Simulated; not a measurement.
Reactions of CHBClF$_{3}$O, SMILES `FC(F)(F)OBCl`.

Isolated molecules relaxed with PBE0-D4/def2-TZVP; ΔE leaves out vibrations. CBS: MP2 limit from def2 TZ/QZ plus the TZ coupled-cluster correction, frozen cores. This one scheme is used for every species. DFT in def2-TZVPP. B3LYP here is the variant with VWN-RPA as its local correlation; programs differ in this. For Ge outer-core shells are correlated without core-valence functions, which leaves a few kJ/mol of doubt a bond. Scalar relativity is left out up to krypton. Each species was taken in one conformer, which may not be the lowest. Close contacts that the SMILES don't draw, and that count in the energies: Cl···Al 2.55 Å in `[CH3][Al]([CH3])[O]BCl`; O···B 1.66 Å in `BC(O)O`; O···B 1.70 Å in `BC(O)OBCl`.

```csv
reaction,PBE0-D4 (kJ/mol),CCSD/CBS(def2) (kJ/mol),HF/CBS(def2) (kJ/mol),B3LYP-D4 (kJ/mol),CCSD(T)/CBS(def2) (kJ/mol)
`FC(F)(F)OBCl` + `[CH3][Al]([CH3])[OH]` → `[CH3][Al]([CH3])[O]BCl` + `OC(F)(F)F`,-52,-44,-33,-44,-48
`FC(F)(F)OBCl` + `BC(O)O` → `BC(O)OBCl` + `OC(F)(F)F`,-11,-11,-13,-10,-10
`FC(F)(F)OBCl` + `C=C` → `C=CBCl` + `OC(F)(F)F`,81,88,94,87,87
`FC(F)(F)OBCl` + CH₃SH → `CSBCl` + `OC(F)(F)F`,19,31,50,29,27
`FC(F)(F)OBCl` + `FC(F)(F)S` → `FC(F)(F)SC(F)(F)F` + `OBCl`,21,27,53,19,22
`FC(F)(F)OBCl` + `[OH][GeH3]` → `FC(F)(F)[O][GeH3]` + `OBCl`,-43,-41,-40,-44,-41
```

Largest T1 diagnostic: 0.013, for `BC(O)OBCl`.

Wall times of runs on species here: PBE0-D4/def2-TZVP vibrational analysis (13 runs), 7.5 s to 4.7 min each. They ran on 2 to 4 threads of various AMD EPYC, Arm Neoverse and Intel Xeon processors (where recorded), plus one NVIDIA H100 GPU for one of the runs. Some shared hosts and GPUs; development build.
